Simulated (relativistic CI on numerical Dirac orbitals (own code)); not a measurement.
# Calculated levels, At¹⁰⁺

Method of calculation: Dirac-Coulomb-Breit CI, orbitals from a KLI potential per configuration, QED by a radiative potential, unscaled Slater integrals (own radial code, finite nucleus).

Configurations in the expansion (outside the closed core [Kr] 4d10 4f14): 5s²5p⁶5d⁷, 5s²5p⁶5d⁶6s, 5s²5p⁶5d⁶5f, 5s²5p⁵5d⁸, 5s²5p⁶5d⁵6s², 5s²5p⁶5d⁶6p, 5s²5p⁶5d⁶5g, 5s²5p⁴5d⁹, 5s²5p⁶5d⁵6s6p, 5s5p⁶5d⁸, 5s²5p⁶5d⁶6d, 5s²5p⁶5d⁵6p², 5s²5p⁶5d⁶7s, 5s²5p⁶5d⁶7p, 5s²5p⁵5d⁶6s², 5p⁶5d⁹. Levels of other configurations are missing.

The lowest level is 5s²5p⁶5d⁷ ⁴F9/2, with 73 % of that term; Hund's rules for 5s²5p⁶5d⁷ give ⁴F with J = 9/2, in agreement.

| No. | Configuration | Term | J | E (cm⁻¹) | % | Next component (%) | Landé g | jj configuration (%) |
| --- | --- | --- | --- | --- | --- | --- | --- | --- |
| 1 | 5s²5p⁶5d⁷ | ⁴F | 9/2 | 0 | 73 | 24 ²G | 1.268 | 5d5/2^3 (93) |
| 2 | 5s²5p⁶5d⁷ | ²P | 3/2 | 15271 | 48 | 24 ²D | 1.211 | 5d5/2^3 (96) |
| 3 | 5s²5p⁶5d⁷ | ²D | 5/2 | 21140 | 43 | 25 ⁴F | 1.233 | 5d5/2^3 (84) |
| 4 | 5s²5p⁶5d⁷ | ⁴F | 7/2 | 30729 | 92 | 7 ²G | 1.211 | 5d3/2^3 5d5/2^4 (96) |
| 5 | 5s²5p⁶5d⁷ | ⁴F | 3/2 | 42167 | 43 | 32 ⁴P | 0.945 | 5d3/2^3 5d5/2^4 (95) |
| 6 | 5s²5p⁶5d⁷ | ⁴P | 5/2 | 44360 | 61 | 31 ⁴F | 1.391 | 5d3/2^3 5d5/2^4 (88) |
| 7 | 5s²5p⁶5d⁷ | ²G | 9/2 | 44467 | 45 | 31 ²H | 1.100 | 5d3/2^3 5d5/2^4 (90) |
| 8 | 5s²5p⁶5d⁷ | ⁴P | 1/2 | 48251 | 57 | 43 ²P | 1.810 | 5d3/2^3 5d5/2^4 (98) |
| 9 | 5s²5p⁶5d⁷ | ²H | 11/2 | 56579 | 100 |  | 1.090 | 5d3/2^3 5d5/2^4 (100) |
| 10 | 5s²5p⁶5d⁷ | ²G | 7/2 | 59806 | 66 | 30 ²F | 0.976 | 5d3/2^3 5d5/2^4 (87) |
| 11 | 5s²5p⁶5d⁷ | ²F | 5/2 | 69853 | 76 | 21 ²D | 0.943 | 5d3/2^3 5d5/2^4 (89) |
| 12 | 5s²5p⁶5d⁷ | ²D | 5/2 | 74994 | 49 | 42 ⁴F | 1.150 | 5d3/2^2 5d5/2^5 (89) |
| 13 | 5s²5p⁶5d⁷ | ⁴P | 3/2 | 75976 | 37 | 34 ⁴F | 1.091 | 5d3/2^2 5d5/2^5 (86) |
| 14 | 5s²5p⁶5d⁷ | ²P | 1/2 | 84799 | 57 | 43 ⁴P | 1.525 | 5d3/2^2 5d5/2^5 (98) |
| 15 | 5s²5p⁶5d⁷ | ²H | 9/2 | 88417 | 66 | 31 ²G | 0.983 | 5d3/2^2 5d5/2^5 (97) |
| 16 | 5s²5p⁶5d⁷ | ²D | 3/2 | 89961 | 74 | 19 ²P | 0.943 | 5d3/2^3 5d5/2^4 (81) |
| 17 | 5s²5p⁶5d⁷ | ²F | 7/2 | 94437 | 69 | 26 ²G | 1.080 | 5d3/2^2 5d5/2^5 (84) |
| 18 | 5s²5p⁶5d⁷ | ²D | 5/2 | 124675 | 79 | 15 ²F | 1.166 | 5d3/2^2 5d5/2^5 (93) |
| 19 | 5s²5p⁶5d⁷ | ²D | 3/2 | 126140 | 67 | 14 ⁴F | 0.870 | 5d3/2 5d5/2^6 (86) |
| 20 | 5s²5p⁶5d⁶6s | ⁶D | 9/2 | 338710 | 66 | 26 ⁴F | 1.462 | 5d5/2^2 6s (74) |
| 21 | 5s²5p⁶5d⁶6s | ⁴P | 5/2 | 352338 | 39 | 38 ⁶D | 1.542 | 5d5/2^2 6s (75) |
| 22 | 5s²5p⁶5d⁶6s | ⁶D | 7/2 | 352583 | 34 | 23 ⁴D | 1.335 | 5d5/2^2 6s (70) |
| 23 | 5s²5p⁶5d⁶6s | ⁶D | 3/2 | 359730 | 35 | 17 ⁴D | 1.471 | 5d5/2^2 6s (67) |
| 24 | 5s²5p⁶5d⁶6s | ⁶D | 1/2 | 367328 | 58 | 28 ⁴P | 2.910 | 5d3/2^3 5d5/2^3 6s (40) |
| 25 | 5s²5p⁶5d⁶6s | ⁶D | 7/2 | 367387 | 51 | 22 ⁴D | 1.394 | 5d3/2^3 5d5/2^3 6s (63) |
| 26 | 5s²5p⁶5d⁶6s | ⁴G | 9/2 | 377533 | 24 | 22 ⁶D | 1.210 | 5d3/2^3 5d5/2^3 6s (72) |
| 27 | 5s²5p⁶5d⁶6s | ⁶D | 3/2 | 378625 | 33 | 21 ⁴D | 1.383 | 5d3/2^3 5d5/2^3 6s (64) |
| 28 | 5s²5p⁶5d⁶6s | ⁴D | 5/2 | 380177 | 45 | 21 ⁶D | 1.351 | 5d3/2^3 5d5/2^3 6s (79) |
| 29 | 5s²5p⁶5d⁶6s | ⁴D | 7/2 | 384889 | 40 | 28 ⁴H | 1.066 | 5d3/2^3 5d5/2^3 6s (95) |
| 30 | 5s²5p⁶5d⁶6s | ⁴G | 11/2 | 386867 | 49 | 48 ⁴H | 1.196 | 5d3/2^3 5d5/2^3 6s (99) |
| 31 | 5s²5p⁶5d⁶6s | ⁴D | 1/2 | 386976 | 56 | 25 ²P | 0.640 | 5d3/2^3 5d5/2^3 6s (72) |
| 32 | 5s²5p⁶5d⁶6s | ⁴H | 13/2 | 388240 | 79 | 21 ²I | 1.198 | 5d3/2^3 5d5/2^3 6s (95) |
| 33 | 5s²5p⁶5d⁶6s | ²G | 9/2 | 396187 | 37 | 28 ⁴H | 1.057 | 5d3/2^3 5d5/2^3 6s (90) |
| 34 | 5s²5p⁶5d⁶6s | ⁴F | 5/2 | 397212 | 43 | 20 ²D | 1.086 | 5d3/2^3 5d5/2^3 6s (67) |
| 35 | 5s²5p⁶5d⁶6s | ²H | 11/2 | 397873 | 49 | 27 ²I | 1.074 | 5d3/2^3 5d5/2^3 6s (97) |
| 36 | 5s²5p⁶5d⁶6s | ⁴F | 3/2 | 399437 | 60 | 18 ²D | 0.670 | 5d3/2^3 5d5/2^3 6s (88) |
| 37 | 5s²5p⁶5d⁶6s | ⁴F | 7/2 | 399746 | 30 | 22 ⁴D | 1.159 | 5d3/2^3 5d5/2^3 6s (89) |
| 38 | 5s²5p⁶5d⁶6s | ⁴D | 5/2 | 402455 | 36 | 22 ⁴G | 1.088 | 5d3/2^3 5d5/2^3 6s (77) |
| 39 | 5s²5p⁶5d⁶6s | ⁴P | 5/2 | 406560 | 31 | 22 ²F | 1.321 | 5d3/2^2 5d5/2^4 6s (52) |
| 40 | 5s²5p⁶5d⁶6s | ⁴D | 3/2 | 408514 | 57 | 17 ⁴P | 1.287 | 5d3/2^3 5d5/2^3 6s (55) |
| 41 | 5s²5p⁶5d⁶6s | ⁴D | 1/2 | 413315 | 51 | 21 ⁴P | 1.183 | 5d3/2^3 5d5/2^3 6s (71) |
| 42 | 5s²5p⁶5d⁶6s | ⁴G | 9/2 | 414003 | 40 | 25 ²G | 1.119 | 5d3/2^3 5d5/2^3 6s (64) |
| 43 | 5s²5p⁶5d⁶6s | ²G | 7/2 | 416274 | 31 | 31 ⁴G | 0.953 | 5d3/2^3 5d5/2^3 6s (63) |
| 44 | 5s²5p⁶5d⁶6s | ⁴D | 5/2 | 416579 | 41 | 25 ⁴P | 1.294 | 5d3/2^3 5d5/2^3 6s (56) |
| 45 | 5s²5p⁶5d⁶6s | ⁴P | 1/2 | 417982 | 46 | 18 ⁴D | 2.019 | 5d3/2^2 5d5/2^4 6s (53) |
| 46 | 5s²5p⁶5d⁶6s | ⁴D | 3/2 | 419866 | 43 | 21 ⁴P | 1.266 | 5d3/2^2 5d5/2^4 6s (54) |
| 47 | 5s²5p⁶5d⁶6s | ⁴F | 7/2 | 420338 | 46 | 33 ⁴D | 1.284 | 5d3/2^3 5d5/2^3 6s (54) |
| 48 | 5s²5p⁶5d⁶6s | ⁴F | 9/2 | 421256 | 44 | 20 ²H | 1.186 | 5d3/2^2 5d5/2^4 6s (77) |
| 49 | 5s²5p⁶5d⁶6s | ⁴D | 1/2 | 421840 | 34 | 28 ²S | 1.300 | 5d3/2^3 5d5/2^3 6s (52) |
| 50 | 5s²5p⁶5d⁶6s | ²D | 3/2 | 423101 | 33 | 24 ⁴P | 1.137 | 5d3/2^3 5d5/2^3 6s (60) |
| 51 | 5s²5p⁶5d⁶6s | ²F | 7/2 | 424596 | 33 | 20 ⁴F | 1.079 | 5d3/2^2 5d5/2^4 6s (65) |
| 52 | 5s²5p⁶5d⁶6s | ⁴H | 11/2 | 424744 | 41 | 35 ⁴G | 1.157 | 5d3/2^2 5d5/2^4 6s (96) |
| 53 | 5s²5p⁶5d⁶6s | ²F | 5/2 | 427654 | 57 | 29 ⁴F | 0.959 | 5d3/2^3 5d5/2^3 6s (94) |
| 54 | 5s²5p⁶5d⁶6s | ²F | 7/2 | 429661 | 54 | 19 ⁴D | 1.174 | 5d3/2^2 5d5/2^4 6s (61) |
| 55 | 5s²5p⁶5d⁶6s | ²I | 13/2 | 433012 | 79 | 21 ⁴H | 1.108 | 5d3/2^2 5d5/2^4 6s (95) |
| 56 | 5s²5p⁶5d⁶6s | ²G | 9/2 | 433066 | 42 | 30 ²H | 1.043 | 5d3/2^2 5d5/2^4 6s (90) |
| 57 | 5s²5p⁶5d⁶6s | ²F | 5/2 | 434154 | 31 | 31 ⁴F | 0.931 | 5d3/2^2 5d5/2^4 6s (84) |
| 58 | 5s²5p⁶5d⁶6s | ²D | 5/2 | 434899 | 49 | 21 ⁴G | 1.047 | 5d3/2^2 5d5/2^4 6s (78) |
| 59 | 5s²5p⁶5d⁶6s | ²I | 11/2 | 437351 | 62 | 36 ²H | 0.989 | 5d3/2^2 5d5/2^4 6s (99) |
| 60 | 5s²5p⁶5d⁶6s | ²G | 7/2 | 438038 | 52 | 17 ⁴F | 1.023 | 5d3/2^2 5d5/2^4 6s (87) |
| 61 | 5s²5p⁶5d⁶6s | ⁴P | 3/2 | 443339 | 50 | 27 ²D | 1.325 | 5d3/2^2 5d5/2^4 6s (78) |
| 62 | 5s²5p⁶5d⁶6s | ²G | 9/2 | 446036 | 58 | 29 ⁴F | 1.167 | 5d3/2^2 5d5/2^4 6s (79) |
| 63 | 5s²5p⁶5d⁶6s | ⁴P | 5/2 | 448307 | 34 | 30 ²D | 1.221 | 5d3/2^2 5d5/2^4 6s (85) |
| 64 | 5s²5p⁶5d⁶6s | ²P | 1/2 | 448541 | 68 | 17 ⁴D | 0.845 | 5d3/2^2 5d5/2^4 6s (63) |
| 65 | 5s²5p⁶5d⁶6s | ²G | 7/2 | 449386 | 65 | 24 ²F | 0.966 | 5d3/2^2 5d5/2^4 6s (71) |
| 66 | 5s²5p⁶5d⁶6s | ²D | 3/2 | 450106 | 48 | 29 ²P | 0.884 | 5d3/2^2 5d5/2^4 6s (73) |
| 67 | 5s²5p⁶5d⁶6s | ⁴P | 3/2 | 457575 | 56 | 14 ⁴D | 1.532 | 5d3/2 5d5/2^5 6s (77) |
| 68 | 5s²5p⁶5d⁶6s | ⁴F | 3/2 | 459668 | 68 | 12 ²P | 0.645 | 5d3/2^2 5d5/2^4 6s (81) |
| 69 | 5s²5p⁶5d⁶6s | ⁴F | 9/2 | 461624 | 59 | 26 ²G | 1.234 | 5d3/2^2 5d5/2^4 6s (77) |
| 70 | 5s²5p⁶5d⁶6s | ²F | 5/2 | 463820 | 42 | 39 ⁴F | 1.024 | 5d3/2^2 5d5/2^4 6s (85) |

Energies count from the lowest computed level. Filled j subshells are mostly left out of the jj labels.

The mean weight of the leading LS term, summed over parents, in these 70 levels is 52 %, and that of the leading jj configuration (from the same eigenvectors) 79 %, so jj coupling describes them better and the LS labels are nominal.

At this charge energies of transitions that change n are usually good to better than 1 %, and those within a shell (Δn = 0) to a few per cent. Terms inside the open d or f shell come out 10 to 20 % too wide with unscaled integrals. Levels and lines within the n = 5 or 6 shells can be off by up to 10 % or somewhat more, and those that change n by about 2 %, since core polarisation is missing.

LS names give the leading component of a level, which can be under half, so a name can repeat, a term be missing and a line seem to break the LS rules.

Run time: the calculation behind this took 3.7 s (wall time) on one thread (processor not recorded).
